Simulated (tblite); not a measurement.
Record of a relaxation.

C6H12BFSi.
SMILES with atom numbers: `[F:1][C@@H:2]1[CH2:3][Si@@H:4]1[BH:5][CH:6]1[CH2:7][CH2:8][CH2:9]1` (hydrogens: H10 on C2; H11, H12 on C3; H13 on Si4; H14 on B5; H15 on C6; H16, H17 on C7; H18, H19 on C8; H20, H21 on C9)

Computed with GFN2-xTB (tblite), gas phase: L-BFGS steps from a force-field or distance-geometry start until the largest atomic force falls under 0.01 eV/Å. 3 of its 195 geometries are shown.

Step 0: E = -722.0932 eV, largest atomic force 2.992 eV/Å
```
atom  x, y, z in Å  |  force x, y, z in eV/Å
F1      3.155    1.319   -1.343    0.369   0.290   0.465
C2      3.289    0.820   -0.074    0.859   0.028   0.582
C3      3.350   -0.703   -0.006    1.225  -0.651   0.179
Si4     1.813    0.014    0.741   -2.756  -0.296   0.246
B5      0.192    0.202   -0.314    0.309   1.098   0.386
C6     -1.160    0.131    0.511    2.510   1.169   1.135
C7     -1.935   -1.140    0.375   -0.168  -1.875   1.545
C8     -2.977   -0.390   -0.393   -1.371  -0.827  -1.247
C9     -2.311    0.903   -0.030   -1.630   2.015   0.491
H10     3.921    1.398    0.650   -0.095  -0.373  -1.443
H11     3.291   -1.282   -0.950    0.285   0.644   0.804
H12     4.064   -1.096    0.746   -0.261   0.198  -0.944
H13     1.697    0.096    2.214    0.383  -0.037  -0.208
H14     0.183    0.885   -1.299    0.010  -0.766   0.183
H15    -0.977    0.430    1.580    0.142  -0.448  -0.676
H16    -1.444   -1.982   -0.116   -0.043   0.026   0.026
H17    -2.288   -1.477    1.385    0.126  -0.048  -0.842
H18    -2.883   -0.592   -1.484   -0.553   0.022   0.690
H19    -3.991   -0.558    0.015    0.260   0.189  -0.740
H20    -2.114    1.610   -0.845   -0.124  -0.132   0.266
H21    -2.882    1.429    0.792    0.524  -0.226  -0.900
```

Step 97: E = -722.9624 eV, largest atomic force 0.026 eV/Å
```
atom  x, y, z in Å  |  force x, y, z in eV/Å
F1      3.279    1.539   -1.062    0.007  -0.004   0.011
C2      3.384    0.773    0.073    0.014  -0.009  -0.002
C3      3.256   -0.702   -0.126    0.010  -0.004  -0.004
Si4     1.770    0.039    0.837    0.004  -0.004  -0.010
B5      0.152    0.392   -0.115   -0.003   0.000   0.004
C6     -1.238    0.374    0.618   -0.012   0.003  -0.001
C7     -1.856   -1.055    0.492   -0.017  -0.007  -0.007
C8     -2.957   -0.492   -0.415    0.005   0.006  -0.005
C9     -2.471    0.935   -0.127   -0.012  -0.004  -0.009
H10     4.200    1.155    0.674    0.006  -0.009   0.009
H11     3.107   -1.013   -1.149   -0.003   0.006   0.008
H12     3.982   -1.313    0.389    0.004   0.010  -0.008
H13     2.055   -0.158    2.264   -0.014   0.010  -0.009
H14     0.163    0.558   -1.277    0.000   0.004  -0.009
H15    -1.197    0.697    1.661    0.007   0.009   0.004
H16    -1.215   -1.806    0.033    0.003  -0.002   0.004
H17    -2.220   -1.445    1.440   -0.004   0.004   0.004
H18    -2.839   -0.781   -1.457   -0.012  -0.008   0.010
H19    -3.977   -0.713   -0.104    0.026   0.001  -0.001
H20    -2.244    1.532   -1.008   -0.014   0.005   0.009
H21    -3.144    1.501    0.514    0.005  -0.007   0.001
```

Step 194: E = -723.0021 eV, largest atomic force 0.010 eV/Å
```
atom  x, y, z in Å  |  force x, y, z in eV/Å
F1      3.523    1.784    0.034    0.001  -0.001   0.003
C2      3.377    0.473    0.413   -0.003   0.001   0.001
C3      3.101   -0.497   -0.689    0.008   0.004   0.001
Si4     1.601   -0.279    0.491    0.000  -0.005   0.000
B5      0.147    0.824   -0.077    0.001   0.003  -0.005
C6     -1.308    0.673    0.502    0.005  -0.001  -0.002
C7     -1.781   -0.691    1.052    0.004  -0.001   0.003
C8     -2.717   -0.839   -0.155   -0.003   0.003  -0.004
C9     -2.468    0.628   -0.528   -0.004   0.000  -0.005
H10     4.141    0.234    1.142    0.003   0.000  -0.003
H11     3.044   -0.061   -1.675   -0.005   0.002   0.000
H12     3.680   -1.408   -0.673   -0.003  -0.002   0.005
H13     1.692   -1.361    1.480    0.001   0.001   0.000
H14     0.315    1.670   -0.875   -0.003   0.000   0.002
H15    -1.448    1.482    1.228   -0.001   0.005   0.001
H16    -1.015   -1.458    1.152    0.002  -0.004  -0.004
H17    -2.319   -0.613    1.995    0.001   0.001   0.001
H18    -2.333   -1.534   -0.900   -0.005   0.002  -0.001
H19    -3.748   -1.103    0.072    0.000   0.003   0.001
H20    -2.189    0.812   -1.564    0.002  -0.009   0.004
H21    -3.301    1.280   -0.271    0.001  -0.001   0.001
```

Q: Summarise the path.

A: The energy falls by 0.9089 eV from step 0 to step 194; nine tenths of that is first reached at step 16. It rises by more than 0.2 meV at step 171. The largest force goes from 2.992 to 0.010 eV/Å. Among the bonds C3–Si4 changes most, from 1.853 to 1.921 Å; the atoms move by 1.067 Å rms after alignment.

Q: Follow the three bonds and two angles with the largest change from start to end.

A: 
```json
{"step": "0", "E above end (eV)": "0.9089", "largest force (eV/Å)": "2.992", "C3–Si4 (Å)": "1.853", "C6–C9 (Å)": "1.488", "C2–Si4 (Å)": "1.869", "B5–Si4–H13 (°)": "118.1", "C2–Si4–H13 (°)": "118.2"}
{"step": "8", "E above end (eV)": "0.1912", "largest force (eV/Å)": "0.416", "C3–Si4 (Å)": "1.902", "C6–C9 (Å)": "1.543", "C2–Si4 (Å)": "1.922", "B5–Si4–H13 (°)": "124.0", "C2–Si4–H13 (°)": "109.3"}
{"step": "17", "E above end (eV)": "0.0796", "largest force (eV/Å)": "0.196", "C3–Si4 (Å)": "1.920", "C6–C9 (Å)": "1.550", "C2–Si4 (Å)": "1.927", "B5–Si4–H13 (°)": "128.2", "C2–Si4–H13 (°)": "106.5"}
{"step": "25", "E above end (eV)": "0.0637", "largest force (eV/Å)": "0.089", "C3–Si4 (Å)": "1.917", "C6–C9 (Å)": "1.549", "C2–Si4 (Å)": "1.936", "B5–Si4–H13 (°)": "128.2", "C2–Si4–H13 (°)": "106.3"}
{"step": "34", "E above end (eV)": "0.0537", "largest force (eV/Å)": "0.072", "C3–Si4 (Å)": "1.918", "C6–C9 (Å)": "1.548", "C2–Si4 (Å)": "1.933", "B5–Si4–H13 (°)": "128.7", "C2–Si4–H13 (°)": "104.9"}
{"step": "42", "E above end (eV)": "0.0503", "largest force (eV/Å)": "0.045", "C3–Si4 (Å)": "1.920", "C6–C9 (Å)": "1.547", "C2–Si4 (Å)": "1.930", "B5–Si4–H13 (°)": "128.6", "C2–Si4–H13 (°)": "105.3"}
{"step": "51", "E above end (eV)": "0.0478", "largest force (eV/Å)": "0.022", "C3–Si4 (Å)": "1.919", "C6–C9 (Å)": "1.548", "C2–Si4 (Å)": "1.930", "B5–Si4–H13 (°)": "129.1", "C2–Si4–H13 (°)": "105.9"}
{"step": "59", "E above end (eV)": "0.0468", "largest force (eV/Å)": "0.027", "C3–Si4 (Å)": "1.920", "C6–C9 (Å)": "1.548", "C2–Si4 (Å)": "1.929", "B5–Si4–H13 (°)": "129.9", "C2–Si4–H13 (°)": "105.6"}
{"step": "67", "E above end (eV)": "0.0459", "largest force (eV/Å)": "0.024", "C3–Si4 (Å)": "1.919", "C6–C9 (Å)": "1.548", "C2–Si4 (Å)": "1.930", "B5–Si4–H13 (°)": "130.4", "C2–Si4–H13 (°)": "104.9"}
{"step": "76", "E above end (eV)": "0.0451", "largest force (eV/Å)": "0.035", "C3–Si4 (Å)": "1.920", "C6–C9 (Å)": "1.549", "C2–Si4 (Å)": "1.931", "B5–Si4–H13 (°)": "130.2", "C2–Si4–H13 (°)": "105.1"}
{"step": "84", "E above end (eV)": "0.0438", "largest force (eV/Å)": "0.038", "C3–Si4 (Å)": "1.919", "C6–C9 (Å)": "1.548", "C2–Si4 (Å)": "1.932", "B5–Si4–H13 (°)": "130.2", "C2–Si4–H13 (°)": "105.7"}
{"step": "93", "E above end (eV)": "0.0408", "largest force (eV/Å)": "0.060", "C3–Si4 (Å)": "1.919", "C6–C9 (Å)": "1.547", "C2–Si4 (Å)": "1.932", "B5–Si4–H13 (°)": "131.8", "C2–Si4–H13 (°)": "106.1"}
{"step": "101", "E above end (eV)": "0.0393", "largest force (eV/Å)": "0.020", "C3–Si4 (Å)": "1.920", "C6–C9 (Å)": "1.546", "C2–Si4 (Å)": "1.930", "B5–Si4–H13 (°)": "132.6", "C2–Si4–H13 (°)": "105.9"}
{"step": "110", "E above end (eV)": "0.0378", "largest force (eV/Å)": "0.044", "C3–Si4 (Å)": "1.921", "C6–C9 (Å)": "1.546", "C2–Si4 (Å)": "1.929", "B5–Si4–H13 (°)": "131.8", "C2–Si4–H13 (°)": "106.0"}
{"step": "118", "E above end (eV)": "0.0343", "largest force (eV/Å)": "0.052", "C3–Si4 (Å)": "1.919", "C6–C9 (Å)": "1.546", "C2–Si4 (Å)": "1.930", "B5–Si4–H13 (°)": "130.3", "C2–Si4–H13 (°)": "106.0"}
{"step": "127", "E above end (eV)": "0.0290", "largest force (eV/Å)": "0.068", "C3–Si4 (Å)": "1.918", "C6–C9 (Å)": "1.545", "C2–Si4 (Å)": "1.929", "B5–Si4–H13 (°)": "130.2", "C2–Si4–H13 (°)": "105.3"}
{"step": "135", "E above end (eV)": "0.0238", "largest force (eV/Å)": "0.051", "C3–Si4 (Å)": "1.921", "C6–C9 (Å)": "1.546", "C2–Si4 (Å)": "1.928", "B5–Si4–H13 (°)": "130.3", "C2–Si4–H13 (°)": "105.0"}
{"step": "143", "E above end (eV)": "0.0173", "largest force (eV/Å)": "0.044", "C3–Si4 (Å)": "1.919", "C6–C9 (Å)": "1.547", "C2–Si4 (Å)": "1.927", "B5–Si4–H13 (°)": "129.7", "C2–Si4–H13 (°)": "105.3"}
{"step": "152", "E above end (eV)": "0.0151", "largest force (eV/Å)": "0.035", "C3–Si4 (Å)": "1.919", "C6–C9 (Å)": "1.549", "C2–Si4 (Å)": "1.927", "B5–Si4–H13 (°)": "130.0", "C2–Si4–H13 (°)": "105.3"}
{"step": "160", "E above end (eV)": "0.0136", "largest force (eV/Å)": "0.033", "C3–Si4 (Å)": "1.920", "C6–C9 (Å)": "1.549", "C2–Si4 (Å)": "1.929", "B5–Si4–H13 (°)": "130.7", "C2–Si4–H13 (°)": "105.2"}
{"step": "169", "E above end (eV)": "0.0096", "largest force (eV/Å)": "0.059", "C3–Si4 (Å)": "1.922", "C6–C9 (Å)": "1.550", "C2–Si4 (Å)": "1.927", "B5–Si4–H13 (°)": "131.2", "C2–Si4–H13 (°)": "104.8"}
{"step": "177", "E above end (eV)": "0.0029", "largest force (eV/Å)": "0.059", "C3–Si4 (Å)": "1.923", "C6–C9 (Å)": "1.552", "C2–Si4 (Å)": "1.931", "B5–Si4–H13 (°)": "132.1", "C2–Si4–H13 (°)": "104.7"}
{"step": "186", "E above end (eV)": "0.0005", "largest force (eV/Å)": "0.020", "C3–Si4 (Å)": "1.921", "C6–C9 (Å)": "1.552", "C2–Si4 (Å)": "1.930", "B5–Si4–H13 (°)": "132.3", "C2–Si4–H13 (°)": "104.6"}
{"step": "194", "E above end (eV)": "0.0000", "largest force (eV/Å)": "0.010", "C3–Si4 (Å)": "1.921", "C6–C9 (Å)": "1.552", "C2–Si4 (Å)": "1.930", "B5–Si4–H13 (°)": "132.3", "C2–Si4–H13 (°)": "104.9"}
```

What follows is the cost of the whole relaxation. On an Arm Neoverse N1 with one thread, no GPU, shared host, this took 3.0 s wall.
